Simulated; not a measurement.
U78+, 14 electrons, occupied as [Ne] 3s2 3p2. Calculated with a radial shooting solver on a logarithmic mesh with Libxc functionals: non-relativistic Kohn-Sham, TPSS, spin-polarised, spherical densities, point nucleus; open shells are filled with parallel spins first (spin-orbit coupling, left out, can overturn this in heavy ions); meta-GGA in the generalised Kohn-Sham scheme; relativity is left out, which matters for an element this heavy.

Normalised radial functions P(r) = r R(r), r in bohr:

r	3s down	3p down
0.0006788	0.1982	0.0039
0.0007593	0.2200	0.0048
0.0008425	0.2423	0.0059
0.0009424	0.2684	0.0073
0.001046	0.2950	0.0090
0.00117	0.3261	0.0112
0.001298	0.3574	0.0137
0.001452	0.3939	0.0170
0.001611	0.4305	0.0208
0.001802	0.4727	0.0258
0.001999	0.5146	0.0314
0.002236	0.5624	0.0389
0.002501	0.6129	0.0481
0.002775	0.6619	0.0584
0.003104	0.7164	0.0720
0.003444	0.7680	0.0873
0.003852	0.8239	0.1071
0.004274	0.8749	0.1293
0.004781	0.9277	0.1580
0.005305	0.9729	0.1899
0.005934	1.0155	0.2306
0.006584	1.0471	0.2754
0.007364	1.0695	0.3321
0.008171	1.0765	0.3935
0.00914	1.0654	0.4702
0.01022	1.0309	0.5586
0.01134	0.9740	0.6518
0.01269	0.8819	0.7642
0.01408	0.7645	0.8793
0.01575	0.6011	1.0136
0.01747	0.4138	1.1456
0.01954	0.1744	1.2917
0.02169	-0.0797	1.4260
0.02426	-0.3807	1.5613
0.02691	-0.6755	1.6693
0.0301	-0.9936	1.7546
0.03367	-1.2909	1.7931
0.03736	-1.5249	1.7726
0.04179	-1.7035	1.6744
0.04637	-1.7746	1.4999
0.05186	-1.7222	1.2124
0.05755	-1.5354	0.8495
0.06437	-1.1762	0.3610
0.07142	-0.7017	-0.1681
0.07989	-0.0647	-0.7890
0.08864	0.6017	-1.3745
0.09915	1.3354	-1.9625
0.11	1.9626	-2.4184
0.1231	2.5033	-2.7613
0.1376	2.8386	-2.9122
0.1527	2.9312	-2.8664
0.1708	2.7955	-2.6313
0.1895	2.4848	-2.2770
0.212	2.0191	-1.8104
0.2352	1.5410	-1.3609
0.2631	1.0541	-0.9201
0.292	0.6779	-0.5874
0.3266	0.3796	-0.3274
0.3624	0.1992	-0.1716
0.4053	0.0877	-0.0757
0.4497	0.0360	-0.0312
0.503	0.0119	-0.0103

3s down: eigenvalue -10178.4 eV, 2 radial nodes at r = 0.0210, 0.0807 bohr, <r> = 0.158 bohr, 90 % of the charge inside 0.228 bohr. 3p down (empty): eigenvalue -9995.3 eV, 1 radial node at r = 0.0692 bohr, <r> = 0.149 bohr, 90 % of the charge inside 0.219 bohr.

Timing: the run behind this took 0.09 s of wall time on one thread (processor not recorded).
